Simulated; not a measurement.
Isolated molecules relaxed with PBE0-D4/def2-TZVP; ΔE leaves out vibrations. CCSD(T)/CBS is the MP2 limit (def2-TZVPP, def2-QZVPP) plus CCSD(T) − MP2 in def2-TZVPP, frozen cores. This one scheme is used for every species. DFT in def2-TZVPP. B3LYP here is the variant with VWN-RPA as its local correlation; programs differ in this. For Se outer-core shells are correlated without core-valence functions, which leaves a few kJ/mol of doubt a bond. Scalar relativity is left out up to krypton. Each species was taken in one conformer, which may not be the lowest.

Reaction (ligand exchange at the Si–C bond): `FC(F)[SiH2][SiH3]` + H₂Se → `[SiH3][SiH2][SeH]` + `FCF`

`FC(F)[SiH2][SiH3]`:

Cartesian coordinates in Å:
```
F -0.280 -0.107 -2.248
C 0.831 0.149 -1.496
F 0.952 1.507 -1.402
Si 0.634 -0.620 0.258
Si -1.258 0.283 1.295
H 1.697 -0.215 -2.062
H 1.882 -0.317 1.008
H 0.524 -2.092 0.077
H -2.469 -0.020 0.490
H -1.106 1.754 1.435
H -1.406 -0.323 2.645
```

H₂Se:

Z-matrix (Å, degrees):
```
Se
H 1 1.467
H 1 1.467 2 91.2
```

`[SiH3][SiH2][SeH]`:

```xyz
9

Si    1.362    0.086    0.274
Si   -0.831   -0.683    0.030
Se   -2.263    1.095   -0.123
H     2.331   -1.043    0.310
H     1.476    0.873    1.529
H     1.693    0.964   -0.881
H    -0.960   -1.583   -1.147
H    -1.292   -1.415    1.238
H    -1.515    1.707   -1.230
```

`FCF`:

Cartesian coordinates in Å:
```
F 1.066 -0.726 0.229
C -0.021 0.056 0.044
F -0.666 -0.358 -1.069
H -0.689 -0.060 0.901
H 0.309 1.088 -0.104
```

(1) Is it downhill or uphill in electronic energy at CCSD(T)/CBS, and by how much? (An estimate is asked.)

(2) What do these levels give: PBE-D4, r2SCAN-D4, PBE0-D4, B3LYP-D4, ωB97X-V, ωB97M-V, r2SCAN, B3LYP, HF/def2-TZVPP, CCSD/def2-TZVPP, CCSD(T)/def2-TZVPP, CCSD/CBS(def2)? (Estimate.)

Largest T1 diagnostic among the species: 0.013.

Answers

(1) Computed: Downhill: ΔE = -1.00 eV.

(2) The calculation gave: PBE-D4 -0.93, r2SCAN-D4 -0.95, PBE0-D4 -1.00, B3LYP-D4 -0.93, ωB97X-V -0.92, ωB97M-V -0.92, r2SCAN -0.95, B3LYP -0.92, HF/def2-TZVPP -1.05, CCSD/def2-TZVPP -0.97, CCSD(T)/def2-TZVPP -0.97, CCSD/CBS(def2) -1.00 eV.

From PBE to PBE0 (25 % exact exchange), in def2-TZVPP and without D4, ΔE moves by −0.07 eV.

Wall-clock times of runs on species here (3 to 11 atoms): PBE-D4/def2-TZVPP single point (4 runs), 0.5 to 3.7 s each on 2 to 4 threads; B97M-V/def2-TZVPP single point (3 runs), 1.3 to 14 s each on 2 threads; r2SCAN-D4/def2-TZVPP single point (4 runs), 0.9 to 7 s each on 2 to 4 threads; PBE0-D4/def2-TZVP vibrational analysis (3 runs), 4.5 s to 3 min each on 2 threads; PBE0-D4/def2-TZVP relaxation (4 runs), 2.4 to 44 s each on 2 to 4 threads; CCSD(T)/def2-TZVPP single point (4 runs), 1.4 s to 2.9 min each on 2 to 4 threads. They ran on AMD EPYC 7R13 or Arm Neoverse V1 (where recorded). Some hosts were shared, and the program was a development build.
